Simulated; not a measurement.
Cm3+, 93 electrons, occupied as [Rn] 5f7.

All-electron calculation, scalar-relativistic Kohn-Sham, exchange-only B88, spin-polarised, spherical densities, finite nucleus; open shells are filled with parallel spins first (spin-orbit coupling, left out, can overturn this in heavy ions); Fermi nuclear charge, rms radius 5.8153 fm. Program: a radial shooting solver on a logarithmic mesh with Libxc functionals.

Energy parts (hartree):
total: -31194.2383
kinetic: 37333.5857
electron-nucleus: -79469.4488
Hartree: 11447.0462
exchange: -505.4214

Orbitals (lengths in bohr, moments of r in powers of bohr; <r^-3> diverges for s and p1/2; r(90%) holds 90 % of the orbital's charge):
orbital  occ.  eigenvalue (hartree)       <r^4>  <r^-3>  r(90%)
1s down     1             -4730.925   1.557e-07       -  0.0238
1s up       1             -4730.925   1.557e-07       -  0.0238
2s up       1             -900.1445  0.00002087       -  0.0841
2s down     1             -900.1438  0.00002086       -  0.0841
2p up       3             -736.8452  0.00001984   57060  0.0830
2p down     3             -736.8444  0.00001984   57060  0.0830
3s up       1             -231.1148   0.0007340       -   0.204
3s down     1             -231.0835   0.0007339       -   0.204
3p up       3             -186.2256   0.0009043   14070   0.215
3p down     3             -186.1927   0.0009041   14070   0.215
3d up       5             -149.6833   0.0007023    1502   0.203
3d down     5             -149.6575   0.0007021    1502   0.203
4s up       1             -61.04483     0.01450       -   0.427
4s down     1             -61.02442     0.01450       -   0.427
4p up       3             -46.39886     0.02057    3786   0.467
4p down     3             -46.38173     0.02056    3784   0.467
4d up       5             -32.50595     0.02552   371.5   0.495
4d down     5             -32.48683     0.02547   371.3   0.495
4f up       7             -18.10819     0.02745   84.55   0.505
4f down     7             -18.07769     0.02732   84.54   0.504
5s up       1             -14.58603      0.2482       -   0.866
5s down     1             -14.48071      0.2452       -   0.863
5p up       3              -9.97097      0.4142   936.7   0.985
5p down     3              -9.83329      0.4084   948.0   0.981
5d up       5              -5.33788      0.8169   76.20    1.17
5d down     5              -5.17130      0.8091   77.34    1.17
6s up       1              -2.95130       5.656       -    1.89
6s down     1              -2.78975       5.989       -    1.92
6p up       3              -1.82646       13.43   156.3    2.36
6p down     3              -1.70637       14.88   145.2    2.42
5f up       7              -1.14273       5.816   8.729    1.89
5f down     0              -0.97499       7.408   8.444    1.99

The highest occupied level is 5f up at -31.095 eV. Summed over all electrons, <r^2> = 50.38 bohr^2, which gives a Langevin (diamagnetic) susceptibility term of -39.9 x 10^-6 cm^3/mol. For comparison, the ionisation energy in NIST's Atomic Spectra Database is 37.7 eV (semi-empirical). In exact Kohn-Sham theory the highest level is minus the ionisation energy, but local and semilocal functionals leave it too shallow, through self-interaction and a potential that decays too fast; potentials with the right tail come closer.

Timing: the run behind this needed 0.25 s on one thread (processor not recorded).
